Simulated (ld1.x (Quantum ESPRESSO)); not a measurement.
## Pseudopotential generation for astatine (At): TM, BP86, scalar-relativistic.

- Element: At (Z = 85)
- Generator: ld1.x (Quantum ESPRESSO) 7.5
- Type: norm-conserving Troullier–Martins (Kleinman–Bylander form)
- Functional: BP86
- Relativity: scalar-relativistic
- Frozen core: [Kr] 4d10 4f14
- Valence charge: 25
- Reference configuration: 5s2 5p6 5d10 6s2 6p5
- Partial waves: 5s (bound): rc 0.95 bohr; 5d (bound): rc 1.35 bohr; 5p (bound): rc 0.90 bohr
- Local potential: the p channel
- Core correction: none

Occupied shells without a wave of their own: 6p, 6s. They enter only through the test configuration that unscreens the potential.

All-electron outer shells of the reference configuration (BP86, scalar-relativistic, ld1.x):

```
shell  level (eV)  outermost node (bohr)  outermost maximum (bohr)
   4d     -488.84                   0.18                      0.37
   4f     -194.65                      –                      0.33
   5s     -186.68                   0.43                      0.74
   5p     -116.94                   0.46                      0.81
   5d      -39.71                   0.49                      0.97
   6s      -19.52                   0.93                      1.70
   6p       -6.79                   1.07                      2.16
```

(1) Estimate the cutoffs (Ry, on a coarse ladder) from which the occupation-weighted sum of valence levels, in a spherical-Bessel basis at the reference potential, stays within 10 and 1 mRy of its value at 400 Ry.

(2) What does a ghost test show?

(3) Tests: 5s2 5p6 5d10 6s2 6p4; 5s2 5p6 5d10 6s2 6p3; 5s2 5p6 5d10 6s2 6p2; 5s1 5p6 5d10 6s2 6p5; 5s2 5p6 5d10 6s2 6p4.5; 5s2 5p6 5d10 6s2 6p1; 5s2 5p6 5d9 6s2 6p6. Which has the largest error in its energy relative to the reference configuration, and how large is it?

## Answers

(1) 260 Ry and over 300 Ry.

(2) No extra level below or beside the all-electron valence levels (s, d, p, f tested).

(3) 5s2 5p6 5d10 6s2 6p1, with -1186 meV (all-electron minus pseudo) on +94.58 eV.

The run behind this took 8.3 s on one thread (processor not recorded).
